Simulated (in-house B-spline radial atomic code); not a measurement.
Whole-atom quantities along the 63-electron series, configuration [Kr] 4d10 4f14 5s2 5p1. Computed with a B-spline radial code for spherical atoms: non-relativistic Hartree-Fock, average of the configuration, point nuclei.

This level leaves out relativity, spin-orbit splitting included, which matters for heavy ions.

| ion | Z | E/Z² (Eh) | Σ<r²> (bohr²) | n(0)/Z³ (bohr⁻³) | Lamb diamagnetic shielding (ppm) | repulsion over attraction |
| --- | --- | --- | --- | --- | --- | --- |
| Ir14+ | 77 | -2.824 | 12.823 | 0.71705 | 9046.17 | 0.14665 |
| Pt15+ | 78 | -2.8365 | 12.13 | 0.71743 | 9191.52 | 0.14547 |
| Au16+ | 79 | ? | ? | ? | ? | ? |
| Hg17+ | 80 | -2.8608 | 10.923 | 0.71816 | 9481.94 | 0.14312 |
| Tl18+ | 81 | -2.8726 | 10.394 | 0.71851 | 9627.04 | 0.14195 |
| Pb19+ | 82 | ? | ? | ? | ? | ? |
| Bi20+ | 83 | -2.8957 | 9.4555 | 0.71921 | 9917.02 | 0.13962 |
| Po21+ | 84 | -2.9069 | 9.0377 | 0.71954 | 10061.9 | 0.13847 |
| At22+ | 85 | -2.9179 | 8.6493 | 0.71988 | 10206.8 | 0.13733 |
| Rn23+ | 86 | -2.9288 | 8.2875 | 0.7202 | 10351.6 | 0.13619 |
| Fr24+ | 87 | -2.9394 | 7.9496 | 0.72052 | 10496.4 | 0.13507 |
| Ra25+ | 88 | ? | ? | ? | ? | ? |
| Ac26+ | 89 | -2.9602 | 7.337 | 0.72115 | 10785.8 | 0.13285 |

Question: Fill in the row of Au16+.

Answer: E/Z² (Eh): -2.8488; Σ<r²> (bohr²): 11.5; n(0)/Z³ (bohr⁻³): 0.7178; Lamb diamagnetic shielding (ppm): 9336.78; repulsion over attraction: 0.14429.

Question: Fill in the row of Pb19+.

Answer: E/Z² (Eh): -2.8843; Σ<r²> (bohr²): 9.9062; n(0)/Z³ (bohr⁻³): 0.71886; Lamb diamagnetic shielding (ppm): 9772.06; repulsion over attraction: 0.14078.

Question: Fill in the row of Ra25+.

Answer: E/Z² (Eh): -2.9499; Σ<r²> (bohr²): 7.6334; n(0)/Z³ (bohr⁻³): 0.72084; Lamb diamagnetic shielding (ppm): 10641.1; repulsion over attraction: 0.13395.

Question: With what power of Z does the column «Σ<r²> (bohr²)» change over this range?

Answer: A fit of the logarithm of its size against log Z from Z = 77 to 89 has slope -3.84. Unscreened non-relativistic hydrogenic orbitals would give -2.

Run times: 13 timed runs behind this took 0.07 to 0.12 s of wall time each (median 0.11 s), on one thread (processor not recorded).
